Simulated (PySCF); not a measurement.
**Dipole response of Rn (radon, neutral)**

[Rn], closed-shell 1S. Calculation: PySCF 2.14, in aug-cc-pwCVTZ-PP with ECP60MDF; scalar relativity through the core potential. Coupled (time-dependent) response in atomic units; α is the mean over directions.

```csv
method,mean α (bohr³),C₆ (like pair),S(−4)
UHF,32.70,400.1,171.9
PBE,35.44,440.0,218.8
PBE0,34.13,420.9,195.4
TPSSh,34.55,430.6,198.9
BLYP,35.80,444.1,227.9
```

S(−4) is the Cauchy moment in α(ω) = α(0) + S(−4) ω² + …

Reference α: 35 ± 2 bohr³ (recommended; Schwerdtfeger and Nagle, table of static dipole polarizabilities (2023 update)). Published C₆: 408.0 (Gould and Bucko (2016)).

α(iu) at TPSSh:

```tsv
u (hartree)	α(iu) (bohr³)
0	34.55
0.0500	34.06
0.100	32.71
0.200	28.43
0.300	23.70
0.500	16.15
0.750	10.55
1.00	7.437
1.50	4.384
2.00	2.976
3.00	1.691
5.00	0.7777
```

A single London oscillator, α(iu) = α/(1 + u²/ω²), gives C₆ = (3/4) ω α². Matching the computed C₆ needs ω = 4 × 430.6 / (3 × 34.55²) = 0.481 hartree.

Energies and moments cover only the electrons outside the core potential. Spin-orbit coupling, which splits the p, d and f shells strongly at this Z, is absent.
